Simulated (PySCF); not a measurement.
Al₂Cl₄H₂, neutral, multiplicity 1. Atoms are numbered in the order given.

```xyz
8

Al     0.0000     0.0000     1.2779
Al     0.0000     0.0000    -1.2779
H     -1.1682     0.0000     0.0000
Cl     0.0000     1.8456     2.2457
Cl     0.0000    -1.8456     2.2457
H      1.1682     0.0000     0.0000
Cl     0.0000     1.8456    -2.2457
Cl     0.0000    -1.8456    -2.2457
```
Charge 0, spin multiplicity 1.

Coordinates come from a PBE0-D3(BJ)/def2-SVP optimisation. The isomer is the one that the SMILES or the coordinates give; other isomers of the formula were not compared.

Level of theory: PBE0/pcSseg-1 (PySCF).

GIAO shieldings, no solvent; atoms alike by connectivity are averaged. δ = σ(ref) − σ: ¹H against TMS (σ = 31.56 ppm); ³⁵Cl against HCl (σ = 945.9 ppm), references at their B3LYP-D3(BJ)/def2-TZVP geometries, non-relativistic (without spin–orbit terms, shifts of atoms bonded to Cl or Br come out too high).

```
nucleus               atoms  count  δ (ppm)
-------  ------------------  -----  -------
¹H                   H3, H6      2     4.82
³⁵Cl     Cl4, Cl5, Cl7, Cl8      4    -37.5
```
